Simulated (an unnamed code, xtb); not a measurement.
One start relaxed at several levels (xtb for GFN2-xTB, else the unnamed code in def2-TZVP; the unnamed code runs restricted): C4H8Si, drawn as [CH][C@@]1(C)C[SiH2]1.

```xyz
13

C     -0.8433     0.6876    -1.0135
C      1.1786     1.3899     0.4718
C      0.9326    -1.0133    -0.2994
Si    -0.1844    -1.0281     1.2391
C      0.2644     0.2876    -0.0394
H     -0.3928     1.1315    -1.9259
H     -1.4639    -0.1848    -1.3118
H     -1.5033     1.4416    -0.5357
H      0.5897     2.1374     1.0436
H      2.0161    -1.0590    -0.0585
H      0.5288    -1.6078    -1.1462
H     -1.5754    -1.4656     1.0484
H      0.4530    -0.7171     2.5275
```
Charge 0, spin multiplicity 1.

Bonds are judged by distance (1.2 times the sum of covalent radii, 1.32 for bridging hydrogen, 1.5 where pieces are held stiffly; atoms across a flat four-ring of two O, N, S or halogen bridges, and doubly bridged s-block atoms, are not joined).

```tsv
level	first stationary point	lowering from it (kcal/mol)	final structure	point group	C–C bonds (Å)	C–Si bonds (Å)	C–H bonds (Å)	lowest mode (cm⁻¹)	rough cost (core-s, shared machine)
GFN2-xTB	minimum	0.0	CC1=C[SiH2]C1	Cs	1.340 to 1.511	1.881 to 1.927	1.079 to 1.091	120	-
PBE	minimum	0.0	CC1=C[SiH2]C1	Cs	1.359 to 1.531	1.857 to 1.908	1.091 to 1.103	119	400
PBE0	minimum	0.0	CC1=C[SiH2]C1	Cs	…	…	…	…	600
```

Problem. Estimate the withheld PBE0 entries.

Solution. 
- PBE0, C–C bonds (Å): 1.348 to 1.523
- PBE0, C–Si bonds (Å): 1.845 to 1.894
- PBE0, C–H bonds (Å): 1.083 to 1.095
- PBE0, lowest mode (cm⁻¹): 123
